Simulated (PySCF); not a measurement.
From results back to the method.

Compound: trimethyl phosphate, C3H9O4P.
Cartesian coordinates in Å at the PBE0-D3(BJ)/def2-SVP level; atoms count from 1:
```
atom  x, y, z in Å
C1     2.3130   -1.1520    0.0240
O2     0.9664   -1.0538   -0.4104
P3     0.0021    0.0260    0.2720
O4     0.1138    0.1582    1.7405
O5    -1.4316   -0.4001   -0.2967
C6    -2.1332   -1.4711    0.3121
O7     0.3145    1.3438   -0.5783
C8    -0.2037    2.5908   -0.1455
H9     2.9276   -0.3697   -0.4486
H10    2.3776   -1.0561    1.1187
H11    2.6857   -2.1381   -0.2831
H12   -1.7385   -2.4378   -0.0385
H13   -3.1865   -1.3825    0.0163
H14   -2.0524   -1.4187    1.4090
H15   -0.1502    2.6770    0.9507
H16    0.4067    3.3783   -0.6065
H17   -1.2495    2.7058   -0.4713
```

The closed-shell ground state was solved 4 times with PySCF (density fitting, gas phase), always with PBE0, in these basis sets: 6-311+G(2d,p), 6-31G, 6-31G* and STO-3G.

```csv
row,total energy (Eh),HOMO (eV),LUMO (eV),dipole (D)
P,-761.1290,-8.48,1.05,0.12
Q,-761.6211,-8.44,0.26,1.01
R,-751.8795,-3.36,5.65,0.27
S,-761.4329,-8.10,1.96,0.77
```

Question: Which basis belongs to which row?

Answer: P = 6-31G, Q = 6-311+G(2d,p), R = STO-3G, S = 6-31G*. From the lowest total energy up: 6-311+G(2d,p) (278 functions) 0 eV; 6-31G* (134 functions) +5.12 eV; 6-31G (94 functions) +13.39 eV; STO-3G (53 functions) +265.08 eV.

One conformer stands for the species.

Wall times with 17 atoms in the input: PBE0/STO-3G NMR shielding, 5.7 s; PBE0/6-31G NMR shielding, 12 s; PBE0/6-31G* NMR shielding, 16 s; PBE0/6-311+G(2d,p) NMR shielding, 47 s. They ran on one thread of Arm Neoverse V1. The times give a sense of scale, and aren't a controlled comparison. The hosts were shared with other jobs, which can slow a run.
